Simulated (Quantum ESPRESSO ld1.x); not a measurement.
No0.5+, 101.5 electrons, occupied as [Rn] 5f14 7s(up 1, down 0.5) (fractional occupations, a model configuration). Method: scalar-relativistic Kohn-Sham, LDA (Slater exchange, VWN5 correlation), spin-polarised, spherical densities, point nucleus; computed with ld1.x of Quantum ESPRESSO 7.5.

Normalised radial functions P(r) = r R(r), r in bohr:

r,5f up,7s up
0.002437,0.0000,0.0418
0.003907,0.0000,0.0451
0.006314,0.0001,0.0391
0.0102,0.0003,0.0161
0.01649,0.0016,-0.0257
0.02665,0.0078,-0.0633
0.04307,0.0348,-0.0395
0.0696,0.1270,0.0607
0.1116,0.3360,0.0681
0.1803,0.5567,-0.1036
0.2914,0.3154,-0.0138
0.471,-0.5335,0.1698
0.7611,-1.0542,-0.1803
1.23,-0.7765,-0.1685
1.988,-0.3395,0.3835
3.187,-0.1028,0.6044
5.15,-0.0185,0.3236
8.323,-0.0013,0.0550

5f up: eigenvalue -9.356 eV, 1 radial node at r = 0.356 bohr, <r> = 1.06 bohr, 90 % of the charge inside 1.71 bohr. 7s up: eigenvalue -7.281 eV, 6 radial nodes at r = 0.0125, 0.0531, 0.137, 0.298, 0.621, 1.44 bohr, <r> = 3.51 bohr, 90 % of the charge inside 5.15 bohr.

The calculation behind this took 2.9 s of wall time on one thread (processor not recorded).
